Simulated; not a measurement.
Total energies of `CC([SiH3])BF`.

Z-matrix (Å, degrees):
```
C
C 1 1.533
H 1 1.093 2 111.3
H 1 1.093 2 111.1 3 119.4
H 1 1.093 2 112.1 3 -120.3
Si 2 1.895 1 109.3 3 173.6
B 2 1.545 1 114.9 3 -66.0
H 2 1.098 1 111.7 3 59.6
H 6 1.487 2 108.4 1 -55.9
H 6 1.486 2 111.3 1 -176.4
H 6 1.488 2 110.2 1 62.6
F 7 1.329 2 120.2 1 154.9
H 7 1.202 2 123.3 1 -27.4
```

The species carries charge 0 and has multiplicity 1. The structure was optimised at the PBE0-D4/def2-TZVP level. It is one conformer, not always the lowest. Basis def2-TZVPP.

RPA on PBE orbitals: Hartree–Fock energy of these orbitals -493.54243 Eh, correlation -1.40793 Eh (frozen core).

```csv
functional,energy without D4 (Eh),D4 term (kJ/mol)
LDA (SPW92),-492.48765,–
PBE,-494.94183,-25.2
revPBE,-495.22103,-78.3
BLYP,-495.27373,-55.4
PBE0,-494.99819,-21.2
B3LYP,-495.39105,-40.4
r2SCANh,-495.20820,-6.7
HSE06 (plane-wave form),-494.98019,-19.7
BHLYP,-495.25853,-30.0
CAM-B3LYP,-495.27474,-21.5
LC-ωPBE,-495.14272,–
ωB97X-V,-495.25071,–
ωB97M-V,-495.24173,–
PBE-QIDH,-494.89040,–
```

Problem. Give the same for r2SCAN, B97M-V, r2SCAN0, B2PLYP. (Best estimate.)

Solution. Computed: 
```json
{"functional": "r2SCAN", "energy without D4 (Eh)": "-495.21725", "D4 term (kJ/mol)": "-6.3"}
{"functional": "B97M-V", "energy without D4 (Eh)": "-495.25996", "D4 term (kJ/mol)": "–"}
{"functional": "r2SCAN0", "energy without D4 (Eh)": "-495.19572", "D4 term (kJ/mol)": "-7.3"}
{"functional": "B2PLYP", "energy without D4 (Eh)": "-495.07609", "D4 term (kJ/mol)": "–"}
```

B3LYP takes the VWN-RPA correlation (the form of Gaussian; ORCA's B3LYP/G). HSE06 is the plane-wave form, built on full-range PBE exchange. The double hybrids freeze the cores in their second-order part.

LC-ωPBE has ω = 0.4 bohr⁻¹.

Wall times of runs on this molecule (13 atoms): LC-wPBE/def2-TZVPP single point, 3 s; PBE0-D4/def2-TZVPP single point, 3.2 s; B97M-V/def2-TZVPP single point, 6 s; wB97M-V/def2-TZVPP single point, 8.5 s; PBE0-D4/def2-TZVP relaxation, 30 s; PBE0-D4/def2-TZVP vibrational analysis, 2.5 min. They ran on 4 threads of Intel Xeon 6975P-C. The hosts were shared, and the program was a development build.
